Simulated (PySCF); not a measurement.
## C5H9AlO2: core ionisation energies

Species: AlMe2(malonaldehydate), C₅H₉AlO₂.
Structure used (PBE0-D3(BJ)/def2-SVP), in Å, numbered top down from 1:
```
atom  x, y, z in Å
Al1    0.6267   -0.0155    0.4412
C2     0.3674   -0.0850    2.3775
H3    -0.6912    0.0140    2.6697
H4     0.9257    0.7145    2.8937
H5     0.7315   -1.0411    2.7915
C6     2.3823   -0.0048   -0.4178
H7     2.3189   -0.1025   -1.5143
H8     3.0149   -0.8318   -0.0524
H9     2.9306    0.9291   -0.2055
O10   -0.4193    1.3770   -0.2759
C11   -1.4523    1.2667   -0.9968
C12   -2.0281    0.0666   -1.4237
C13   -1.4747   -1.1683   -1.0726
O14   -0.4443   -1.3415   -0.3610
H15   -1.9275    2.2145   -1.3071
H16   -2.9224    0.0941   -2.0453
H17   -1.9668   -2.0864   -1.4410
```

Theory: PySCF, delta-SCF UKS SCAN, pcX-2 on the ionised atom, pcseg-1 elsewhere, spin-free X2C. Vertical ΔSCF values, vacuum level as zero.

What binding energy does each computed site have?

```json
{"atom(s)": "C2/C6", "environment": "carbon bonded to Al and 3 H", "level": "C 1s", "binding energy (eV)": "289.10", "above the level's lowest (eV)": "0.00", "count": "2"}
{"atom(s)": "C12", "environment": "carbon bonded to 2 C and H", "level": "C 1s", "binding energy (eV)": "290.75", "above the level's lowest (eV)": "+1.65", "count": "1"}
{"atom(s)": "O10/O14", "environment": "oxygen bonded to Al and C", "level": "O 1s", "binding energy (eV)": "538.43", "above the level's lowest (eV)": "0.00", "count": "2"}
{"atom(s)": "Al1", "environment": "aluminium bonded to 2 C and 2 O", "level": "Al 1s", "binding energy (eV)": "1566.06", "above the level's lowest (eV)": "0.00", "count": "1"}
```

Lowest listed C 1s: C2/C6, bonded to 3 H and Al. Highest, 1.65 eV above it: C12, bonded to 2 C and H.

Give the binding energy of Al 1s of Al1 in hartree and in kJ/mol.

1566.06 eV = 57.5516 Eh = 151102 kJ/mol.

Atoms equivalent by their bonding share one computed value, that of the first of them. The list is incomplete; no value stands for C 1s of C11, C13 (hole states with ⟨S²⟩ of 1 or more are left out). One conformer (not necessarily the lowest) at the PBE0-D3(BJ)/def2-SVP geometry, without solvent, vibrations or thermal averaging.

Time and hardware: the PySCF run behind this (17 atoms in its input) needed 88 s (wall time) on one thread of Arm Neoverse V1, with a peak memory of 0.78 GiB. The host was shared with other jobs, which can slow a run.
